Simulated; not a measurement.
Valence configurations of Po I. All-electron calculation, scalar-relativistic Kohn-Sham, SCAN, spin-polarised, spherical densities, finite nucleus; open shells are filled with parallel spins first (spin-orbit coupling, left out, can overturn this in heavy ions); meta-GGA in the generalised Kohn-Sham scheme; Fermi nuclear charge, rms radius 5.5628 fm. Program: a radial shooting solver on a logarithmic mesh with Libxc functionals. Energies are relative to [Hg] 6p4; eigenvalues in eV for spin up.

valence	E (eV)	moment (Bohr magnetons)	e(4f)	e(5d)	e(6p)	e(6s)
[Hg] 6p4	0.000	2	-174.79	-33.854	-6.481	-17.971
[Xe] 4f14 5d10 6s1.5 6p4.5	5.885	2	-175.68	-34.696	-6.823	-18.558
[Xe] 4f14 5d10 6s1 6p5	11.749	2	-176.61	-35.576	-7.210	-19.197
[Xe] 4f14 5d9 6s2 6p5	30.156	2	-181.41	-38.910	-7.282	-19.789
[Xe] 4f14 5d9.5 6s0.5 6p6	33.659	1	-180.72	-38.842	-7.534	-20.208
[Xe] 4f14 5d9 6s1 6p6	42.725	2	-183.15	-40.526	-7.958	-20.940
[Xe] 4f13.5 5d9.5 6s1 6p6	115.90	2	-190.72	-41.357	-7.962	-21.018
[Xe] 4f13.5 5d8.5 6s2 6p6	137.12	2	-195.60	-44.716	-7.988	-21.501
[Xe] 4f13 5d10 6s2 6p5	179.08	2	-196.64	-40.584	-7.315	-19.981
[Xe] 4f13 5d10 6s1 6p6	191.82	2	-198.36	-42.188	-7.966	-21.093

NIST lists [Hg] 6p4 as the ground configuration; this level of theory agrees among the configurations tried. The energies are those of spherical high-spin densities, not of single terms.

Cost: 10 timed runs behind this needed 0.46 to 0.61 s of wall time each (median 0.48 s), on one thread (processor not recorded).
